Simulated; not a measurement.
Reactions of CH6BNO, SMILES `CB(N)O`.

Program: an electronic-structure code. Geometries: PBE0-D4/def2-TZVP. ΔE: electronic, gas phase. CCSD(T)/CBS adds triple-zeta CCSD(T) − MP2 to the extrapolated MP2 energy (def2 sets, frozen cores). This one scheme is used for every species. def2 core potentials past Kr. For In, Na, Sb outer-core shells are correlated without core-valence functions, which leaves a few kJ/mol of doubt a bond. Each species was taken in one conformer, which may not be the lowest.

Task: Order these by ΔE at CCSD(T)/CBS, lowest first. (Estimate.)
A. `CB(N)O` + `B[SiH2]COC` → `COB(C)O` + `B[SiH2]CN`
B. `CB(N)O` + `[CH3][InH][CH2][SiH3]` → `CB(N)[SiH3]` + `[CH3][InH][CH2]O`
C. `CB(N)O` + `[OH][SbH][CH2][SiH3]` → `CB(N)C[SiH3]` + `[OH][SbH][OH]`
D. `CB(N)O` + CH₃NH₂ → `CNB(C)O` + NH₃
E. `CB(N)O` + H₂ → `CBN` + H₂O
F. `CB(N)O` + HCl → `NB(O)Cl` + CH₄
G. `CB(N)O` + `BBCl` → `BB(N)O` + `CBCl`
H. `CB(N)O` + `[NH2][Na]` → `NB(N)O` + `[CH3][Na]`

Result: F (-21.8 kcal/mol), A (-6.4 kcal/mol), H (-2.7 kcal/mol), D (-0.8 kcal/mol), G (+2.7 kcal/mol), C (+17.2 kcal/mol), E (+21.7 kcal/mol), B (+63.0 kcal/mol).

Largest T1 diagnostic: 0.015, for `[OH][SbH][OH]`.

Wall times of runs on species here (2 to 15 atoms): PBE0-D4/def2-TZVP relaxation (25 runs), 0.15 s to 1.7 min each; PBE0-D4/def2-TZVP vibrational analysis (21 runs), 0.15 s to 4.4 min each. They ran on 2 to 4 threads of various AMD EPYC, Arm Neoverse and Intel Xeon processors (where recorded). Some hosts were shared with other jobs. The program was a development build.
